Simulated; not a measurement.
Ru43+, configuration 1s1. Calculated with a radial shooting solver on a logarithmic mesh with Libxc functionals: scalar-relativistic Kohn-Sham, LDA (Slater exchange, VWN5 correlation), spin-polarised, spherical densities, finite nucleus; open shells are filled with parallel spins first (spin-orbit coupling, left out, can overturn this in heavy ions); Fermi nuclear charge, rms radius 4.4809 fm.

Normalised radial functions P(r) = r R(r), r in bohr:

r          1s up
0.001547  0.9826
0.001787  1.1144
0.002081  1.2705
0.002422  1.4453
0.00282   1.6402
0.003283  1.8559
0.003791  2.0801
0.004413  2.3372
0.005138  2.6144
0.005981  2.9092
0.006963  3.2176
0.008042  3.5168
0.009362  3.8321
0.0109    4.1360
0.01269   4.4149
0.01465   4.6409
0.01706   4.8213
0.01986   4.9227
0.02312   4.9257
0.02691   4.8142
0.03108   4.5939
0.03618   4.2396
0.04212   3.7714
0.04904   3.2145
0.05709   2.6067
0.06593   2.0264
0.07676   1.4551
0.08936   0.9666
0.104     0.5865
0.1211    0.3203

1s up: eigenvalue -26726 eV, 0 radial nodes, <r> = 0.0329 bohr, 90 % of the charge inside 0.0589 bohr.

Cost: the calculation behind this needed 0.04 s on one thread (processor not recorded).
